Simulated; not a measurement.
C3+, 3 electrons, occupied as [He] 2s1 (the NIST ground configuration). Calculated with a radial shooting solver on a logarithmic mesh with Libxc functionals: non-relativistic Kohn-Sham, LDA (Slater exchange, Perdew-Wang correlation), spin-unpolarised, spherical densities, point nucleus; without spin polarisation the odd electron is poorly described.

Radial electron density D(r) = 4 pi r^2 rho(r):

```
   r/bohr * D(r) (the largest magnitude, 6.12, reaches the edge; | marks zero)
  0.01848 |   *
   0.0205 |    *
  0.02257 |     *
  0.02504 |      *
  0.02757 |       *
  0.03035 |        *
  0.03367 |          *
  0.03706 |           *
  0.04113 |              *
  0.04527 |                *
  0.04983 |                  *
  0.05529 |                     *
  0.06086 |                        *
  0.06753 |                            *
  0.07434 |                               *
  0.08183 |                                   *
   0.0908 |                                       *
  0.09995 |                                          *
   0.1109 |                                              *
   0.1221 |                                                 *
   0.1355 |                                                   *
   0.1491 |                                                     *
   0.1641 |                                                      *
   0.1821 |                                                      *
   0.2005 |                                                     *
   0.2224 |                                                   *
   0.2448 |                                               *
   0.2695 |                                           *
   0.2991 |                                      *
   0.3292 |                                 *
   0.3653 |                           *
   0.4021 |                      *
   0.4461 |                *
   0.4911 |             *
   0.5406 |          *
   0.5998 |       *
   0.6603 |      *
   0.7326 |      *
   0.8064 |      *
   0.8877 |      *
    0.985 |       *
    1.084 |       *
    1.203 |       *
    1.324 |      *
    1.458 |     *
    1.617 |    *
     1.78 |  *
    1.976 | *
    2.175 |*
    2.413 |*
    2.656 *
    2.924 *
    3.244 *
    3.571 *
    3.963 *
    4.362 *
```

D(r) has 2 maxima, at r = 0.174, 1.05 bohr, and minima at 0.739 bohr, inside which lie 2.09 electrons.

The run behind this needed 0.04 s (wall time) on one thread (processor not recorded).
